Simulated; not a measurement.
All-electron atom: C2+ in [He] 2s2.

All-electron calculation, Dirac Kohn-Sham, PBE, spin-unpolarised, spherical densities, point nucleus; speed of light set to 274.072 atomic units (2 times the physical value, a model run). Program: a radial shooting solver on a logarithmic mesh with Libxc functionals.

Energy parts (Ry):
total: -72.93060
kinetic: 72.77769
electron-nucleus: -161.06081
Hartree: 24.07470
exchange-correlation: -8.72217

Orbitals (lengths in bohr, moments of r in powers of bohr):
orbital  occ.  eigenvalue (Ry)     <r>  small-component weight
1s1/2       2        -22.67058  0.2702                1.06e-04
2s1/2       2         -2.96679   1.362                1.48e-05

The highest occupied level is 2s1/2 at -40.365 eV. The density falls to 0.001 e/bohr^3 at r = 2.79 bohr.

Run on one thread of a shared host, so times are rough (Arm Neoverse N1): 0.04 s of CPU time, 0.04 s wall, 12 iterations on 2476 mesh points.
